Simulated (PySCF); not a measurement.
4,5-dihydro-1,3-oxazol-2-ylsilane (C3H7NOSi), SMILES [SiH3]C1=NCCO1.

Geometry: r2SCAN-D4/def2-SVP. Other conformers were not sampled.

Two levels are set side by side: TDA-PBE/def2-SVPD (PySCF) and TDA-ωB97X/def2-SVPD (PySCF). Vertical, same geometry. The lowest singlet is HOMO−1→LUMO 98 % with PBE and HOMO−1→LUMO 92 % with the other functional; states are paired by order. Differences are taken from unrounded values.

```json
[
 {"quantity": "lowest singlet excitation (eV)", "TDA-PBE": "5.54"},
 {"quantity": "lowest triplet excitation (TDA) (eV)", "TDA-PBE": "4.12"},
 {"quantity": "first bright state (f over 0.05) (eV)", "TDA-PBE": "5.75"},
 {"quantity": "its oscillator strength", "TDA-PBE": "0.09"}
]
```

Question: These are the TDA-PBE values. What does TDA-ωB97X give? (An estimate is asked for; the answer gives what the named calculation found.)

Answer: 
```
quantity                               TDA-ωB97X  TDA-PBE minus TDA-ωB97X
-------------------------------------  ---------  -----------------------
lowest singlet excitation (eV)              6.17                    -0.62
lowest triplet excitation (TDA) (eV)        4.44                    -0.32
first bright state (f over 0.05) (eV)       6.81                    -1.06
its oscillator strength                     0.18                    -0.10
```

A lower first singlet is the usual sign of a functional without exact exchange. Differences between two approximate levels are no errors against the true value.

Rough cost on one machine, each run with all the roots and properties that it gave: TDA-ωB97X against TDA-PBE about 6 times.
